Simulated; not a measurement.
A set of 12 reactions (group exchange), with CCSD(T)/CBS values in kJ/mol:

| reaction | ΔE |
| --- | --- |
| `[F][In]([Cl])[O][SiH3]` + `CC(C)(C)CS` → `C[C](C)(C)[In]([F])[Cl]` + `[SiH3]OCS` | 103.8 |
| `FCC(Br)I` + `FCCF` → `FCC(F)CF` + `BrCI` | -0.9 |
| `N[SiH](Cl)[GeH2][F]` + CH₃OH → `[CH3][GeH2][F]` + `N[SiH](O)Cl` | -204.9 |
| `F[SiH]([SiH3])[SiH2]Cl` + `BBN` → `BB(N)[SiH3]` + `F[SiH2][SiH2]Cl` | 9.4 |
| `[AlH2][BH][GeH3]` + `[SiH3][SiH3]` → `[SiH3][SiH2][BH][GeH3]` + `[AlH3]` | -13.0 |
| `BC(C)(F)Cl` + `CCI` → `BCCI` + `CC(F)Cl` | 11.9 |
| `OCCO` + `CC(C)C` → `CC(C)CCO` + CH₃OH | 17.8 |
| `CN[SiH](C)F` + `F[SiH3]` → `C[SiH](F)[SiH2]F` + CH₃NH₂ | 93.8 |
| `OBF` + `BC` → `BCBO` + H–F | 130.8 |
| `FB[Si](Cl)(Cl)Cl` + `N=CCN` → `N=CC(N)BF` + `Cl[SiH](Cl)Cl` | -22.9 |
| `FCN[SiH2]F` + `B[SiH2][SiH3]` → `B[SiH2][SiH2]CF` + `N[SiH2]F` | -26.6 |
| `COCC(=N)O` + `BC` → `CBCOC` + `N=CO` | -20.1 |

Gas-phase electronic energies from the program, PBE0-D4/def2-TZVP geometries. CBS: MP2 limit from def2 TZ/QZ plus the TZ coupled-cluster correction, frozen cores. This one scheme is used for every species. DFT in def2-TZVPP. B3LYP here is the variant with VWN-RPA as its local correlation; programs differ in this. def2 core potentials past Kr. For Br, Ge, I, In outer-core shells are correlated without core-valence functions, which leaves a few kJ/mol of doubt a bond. Scalar relativity is left out up to krypton. Each species was taken in one conformer, which may not be the lowest. Close contacts that the SMILES don't draw, and that count in the energies: Cl···B 2.08 Å in `BC(C)(F)Cl`; F···B 1.84 Å in `B[SiH2][SiH2]CF`.

(1) Give the mean, mean absolute and largest difference (level minus CCSD(T)/CBS, kJ/mol) for: ωB97M-V, PBE, r2SCAN, PBE0, B3LYP, HF/def2-TZVPP, MP2/def2-TZVPP, SCS-MP2/def2-TZVPP, CCSD/def2-TZVPP, CCSD(T)/def2-TZVPP, MP2/def2-QZVPP, SCS-MP2/def2-QZVPP, HF/CBS(def2), CCSD/CBS(def2). (Estimate.)

The largest T1 diagnostic in the set is 0.015, for `[F][In]([Cl])[O][SiH3]` (customary mark 0.02).

CCSD(T)/CBS is a level of theory with its own doubt, and the functionals carry their triple-zeta basis error, so these figures describe this set and don't rank the functionals.

## Answers

(1) Computed: 
| level | mean | mean absolute | largest |
| --- | --- | --- | --- |
| ωB97M-V | 0.3 | 3.0 | 7.3 |
| PBE | -0.1 | 10.5 | 27.2 |
| r2SCAN | 0.6 | 5.3 | 13.4 |
| PBE0 | 0.6 | 7.3 | 17.3 |
| B3LYP | 1.4 | 8.3 | -19.6 |
| HF/def2-TZVPP | 6.2 | 13.6 | 40.8 |
| MP2/def2-TZVPP | 0.2 | 3.9 | -11.7 |
| SCS-MP2/def2-TZVPP | 1.7 | 3.9 | 8.9 |
| CCSD/def2-TZVPP | 1.4 | 3.4 | 9.9 |
| CCSD(T)/def2-TZVPP | 1.1 | 1.7 | 4.3 |
| MP2/def2-QZVPP | -0.4 | 3.8 | -12.1 |
| SCS-MP2/def2-QZVPP | 1.0 | 3.6 | 8.2 |
| HF/CBS(def2) | 6.1 | 13.9 | 41.0 |
| CCSD/CBS(def2) | 0.3 | 2.2 | -7.3 |

Wall times of runs on species here (2 to 18 atoms): PBE0-D4/def2-TZVPP single point (46 runs), 0.15 to 7.5 s each on 2 to 4 threads, plus one NVIDIA H100 GPU for 3 of the runs; wB97M-V/def2-TZVPP single point (46 runs), 0.55 to 20 s each on 2 to 4 threads, plus one NVIDIA H100 GPU for 3 of the runs; PBE0-D4/def2-TZVP relaxation (46 runs), 0.76 to 78 s each on 2 to 4 threads, plus one NVIDIA H100 GPU for 4 of the runs; PBE0-D4/def2-TZVP vibrational analysis (34 runs), 1.2 s to 4 min each on 2 to 4 threads, plus one NVIDIA H100 GPU for 2 of the runs. They ran on various AMD EPYC, Arm Neoverse and Intel Xeon processors (where recorded). Some hosts and some GPUs were shared with other jobs. The program was a development build.
